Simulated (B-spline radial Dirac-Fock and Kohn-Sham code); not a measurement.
**Scattering functions of Ra⁶⁷⁺**

System: radium as Ra⁶⁷⁺, configuration [Ar] 3d3.

The run's input, task.json:

```json
{"items": [{
  "Z": 88,
  "q": 67,
  "cfg": [[1, 0, 2], [2, 0, 2], [2, 1, 6], [3, 0, 2], [3, 1, 6], [3, 2, 3]],
  "A": 226,
  "rrms": 5.7211,
  "do": ["scatter"],
  "s": [0.0, 0.05, 0.1, 0.15, 0.2, 0.25, 0.3, 0.35, 0.4, 0.45, 0.5, 0.6, 0.7, 0.8, 0.9, 1.0, 1.1, 1.2, 1.4, 1.6, 1.8, 2.0, 2.5, 3.0, 3.5, 4.0, 5.0, 6.0],
  "pz": [0, 0.1, 0.13, 0.18, 0.24, 0.32, 0.43, 0.58, 0.77, 1.0, 1.4, 1.9, 2.5, 3.3, 4.5, 6.0, 8.0, 11.0, 14.0, 19.0, 26.0],
  "hv_scatter": [1000, 2000, 8047.8, 10000, 50000, 100000, 200000, 500000]
}]}
```

Run with: `python xray_run.py task.json out`

Method: Dirac-Fock orbitals of the configuration average with a finite nucleus. Computed with an atomic code on a B-spline grid. f₀ is the Fourier transform of the spherical electron density, S the Waller-Hartree incoherent function, and s = sin θ/λ.

```
s (Å⁻¹)      f₀       S
      0  21.000   0.000
   0.05  20.994   0.006
    0.1  20.978   0.022
   0.15  20.950   0.050
    0.2  20.911   0.089
   0.25  20.861   0.138
    0.3  20.800   0.199
   0.35  20.728   0.269
    0.4  20.646   0.350
   0.45  20.553   0.441
    0.5  20.450   0.542
    0.6  20.215   0.771
    0.7  19.942   1.034
    0.8  19.634   1.328
    0.9  19.294   1.651
      1  18.924   1.997
    1.1  18.528   2.364
    1.2  18.108   2.747
    1.4  17.213   3.551
    1.6  16.266   4.380
    1.8  15.291   5.214
      2  14.315   6.034
    2.5  11.994   7.943
      3  10.016   9.586
    3.5   8.470  10.955
      4   7.332  12.086
      5   5.930  13.819
      6   5.092  15.108
```

f₀ starts at the number of electrons, 21, and has fallen to half at s ≈ 2.88 Å⁻¹. The sum of ⟨r²⟩ over the electrons is 0.3043 bohr².
